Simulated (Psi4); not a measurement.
FGa (SMILES [F][Ga]), singlet, at a GFN2-xTB geometry (such geometries of metal compounds can be far from the true shape); HF/6-31G** (Psi4 1.11).

Starting point, a job that works:

Psi4 was given this input:
```
memory 2 GB

molecule {
0 1
  Ga   -0.00000000   -0.00000000   -0.40479707
  F     0.00000000    0.00000000    1.39430103
}

set basis 6-31g**

energy('scf')
print_variables()
```

It converges to -2021.97966 Eh.

Edit:
```diff
 set basis 6-31g**
+set e_conv df
```

Task: What happens when this is run?

Result: An option was typed that Psi4 doesn't have. The program stops before any SCF cycle: `Fatal Error: E_CONV is not a valid option.`.

Edit:
```diff
-set basis 6-31g**
+set basis 6-13g**
```

Task: Predict the outcome of the edited job.

Result: The basis name is misspelt as 6-13g**. The program stops before any SCF cycle: `psi4.driver.qcdb.exceptions.BasisSetNotFound: BasisSet::construct: Unable to find a basis set for atom 1 for key BASIS among:`.

Edit:
```diff
+units bohr
 }
```

Task: Predict the outcome of the edited job.

Result: Units bohr was typed over coordinates in ångström. The run ends without an error, but with the wrong result: -2019.87765 Eh against -2021.97966 Eh for the correct input (2.10 Eh). Signs: nuclear repulsion 155.08 Eh in place of 82.06 Eh.

Edit:
```diff
-  F     0.00000000    0.00000000    1.39430103
+F     0.00000000    0.00000000    0.40479708
 }
```

Task: What happens when this is run?

Result: Atom 2 was placed far too close to atom 1. The run ends without an error, but with the wrong result: -2017.49618 Eh against -2021.97966 Eh for the correct input (4.48 Eh). Signs: nuclear repulsion 182.36 Eh in place of 82.06 Eh.
